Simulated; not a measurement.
TaS(OiPr)3 (C9H21O3STa) was relaxed with PBE-D4 (def2-SVP) in these states: charge +1 doublet, neutral singlet. The geometries follow in no particular order.

In the def2 sets Ta takes a core potential; there is no spin–orbit coupling.

A:

```xyz
35

Ta   -0.003    0.767   -0.105
S     0.641    2.782   -1.099
O    -1.645    0.237   -0.769
C    -2.857   -0.006   -1.533
C    -2.489   -0.773   -2.794
C    -3.543    1.328   -1.787
H    -3.486   -0.639   -0.871
H    -1.841   -0.160   -3.454
H    -3.408   -1.027   -3.360
H    -1.968   -1.720   -2.552
H    -3.767    1.852   -0.838
H    -2.913    1.985   -2.421
H    -4.502    1.158   -2.315
O    -0.098    1.183    1.704
C    -0.049    1.186    3.150
C     1.382    0.945    3.602
C    -1.064    0.178    3.678
H    -0.370    2.215    3.428
H     1.721   -0.074    3.320
H     1.449    1.032    4.704
H     2.073    1.690    3.160
H    -2.081    0.395    3.298
H    -0.778   -0.855    3.390
H    -1.094    0.229    4.784
O     1.319   -0.428   -0.606
C     2.330   -1.393   -0.986
C     3.656   -0.976   -0.367
C     2.341   -1.505   -2.504
H     1.988   -2.355   -0.542
H     3.993   -0.003   -0.777
H     4.429   -1.735   -0.597
H     3.576   -0.894    0.735
H     1.345   -1.789   -2.894
H     2.650   -0.545   -2.966
H     3.064   -2.285   -2.814
```

B:

Cartesian coordinates in Å:
```
Ta 0.265 0.160 -0.010
S -1.132 1.197 -1.361
O 1.209 1.435 1.042
C 1.205 2.787 1.516
C -0.115 3.080 2.228
C 1.484 3.742 0.358
H 2.039 2.848 2.253
H -0.959 3.007 1.510
H -0.112 4.100 2.661
H -0.287 2.355 3.049
H 2.448 3.493 -0.130
H 0.677 3.669 -0.401
H 1.536 4.789 0.718
O 1.492 -0.852 -1.054
C 1.725 -1.455 -2.330
C 0.583 -2.412 -2.666
C 3.091 -2.133 -2.300
H 1.739 -0.633 -3.083
H 0.532 -3.231 -1.919
H 0.729 -2.862 -3.669
H -0.385 -1.872 -2.667
H 3.882 -1.405 -2.031
H 3.101 -2.950 -1.550
H 3.335 -2.564 -3.292
O -0.743 -0.989 1.119
C -2.050 -1.469 1.452
C -2.659 -2.184 0.248
C -2.909 -0.312 1.958
H -1.900 -2.202 2.277
H -2.796 -1.469 -0.590
H -3.646 -2.617 0.506
H -1.998 -3.004 -0.095
H -2.425 0.186 2.822
H -3.048 0.439 1.153
H -3.906 -0.673 2.279
```

Judge from the bond lengths which geometry belongs to which state (an estimate).

A is the charge +1 doublet (Ta1–S2 2.337 Å, Ta1–O3 1.849 Å, Ta1–O25 1.851 Å); B is the neutral singlet (Ta1–S2 2.203 Å, Ta1–O3 1.903 Å, Ta1–O25 1.901 Å).

Of two timed runs behind this (PBE-D4/def2-SVP relaxation; inputs of 35 atoms), the shorter needed 93 s of wall time and the longer 2.1 min, on one NVIDIA H100 GPU, with 2 threads of AMD EPYC 7R13. Launch command: `dft run in.yaml --threads 2 --pin off --events-out ev --progress --plain --max-ram 22528MiB --backend cuda --devices 0, --max-vram 18GiB`. The hosts and some GPUs were shared, and the program was a development build.
